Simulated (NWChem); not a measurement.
```
     SMILES  formula  geometry optimised at
-  --------  -------  ---------------------
A  [Sr]=[O]      SrO          PBE0/def2-SVP
B    NB(N)F   BN2H4F          PBE0/def2-SVP
C  [O]=[Zn]      ZnO          PBE0/def2-SVP
D  [O]=[Ba]      BaO          PBE0/def2-SVP
```

Problem. Rank by static isotropic polarisability, lowest first, as NWChem gives it at B3LYP/def2-SVPD; def2 core potentials past Kr. Flexible species stand in one conformer each, which need not be the lowest.

Solution. B (33.1 bohr³), C (36.7 bohr³), D (49.4 bohr³), A (54.4 bohr³)
